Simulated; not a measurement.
Values are calculated unless marked as measured or tabulated.
All-electron atom: the molybdenum ion Mo2+ in [Kr] 4d4 (the NIST ground configuration).

Level of theory: scalar-relativistic Kohn-Sham, RPBE, spin-unpolarised, spherical densities, point nucleus (a radial shooting solver on a logarithmic mesh with Libxc functionals).

Energy parts (hartree):
| part | energy |
|---|---|
| total | -4048.08416 |
| kinetic | 4174.01888 |
| electron-nucleus | -9728.77360 |
| Hartree | 1629.93425 |
| exchange-correlation | -123.26369 |

Orbitals (lengths in bohr, moments of r in powers of bohr; <r^-3> diverges for s and p1/2):
orbital  occ.  eigenvalue (hartree)      <r>  <r^-3>
1s          2             -729.2025  0.03516       -
2s          2             -103.5755   0.1537       -
2p          6             -92.65078   0.1340    2551
3s          2             -18.19885   0.4287       -
3p          6             -14.61904   0.4305   424.5
3d         10              -8.80088   0.4151   56.37
4s          2              -3.03895    1.105       -
4p          6              -2.08376    1.227   60.74
4d          4              -0.76263    1.725   4.357
5s          0              -0.64719    2.971       -
5p          0              -0.46743    3.563   6.563

The highest occupied level is 4d at -20.752 eV. For comparison, the ionisation energy in NIST's Atomic Spectra Database is 27.1 eV (semi-empirical). In exact Kohn-Sham theory the highest level is minus the ionisation energy, but local and semilocal functionals leave it too shallow, through self-interaction and a potential that decays too fast; potentials with the right tail come closer. The density falls to 0.001 e/bohr^3 at r = 3.61 bohr.

Run on one thread of a shared host, so times are rough (Arm Neoverse N1): 0.16 s of CPU time, 0.16 s wall, 14 iterations on 2541 mesh points.

Beside tabulated values, note that spin-unpolarised runs miss the spin-polarisation part of the exchange energy of open shells.
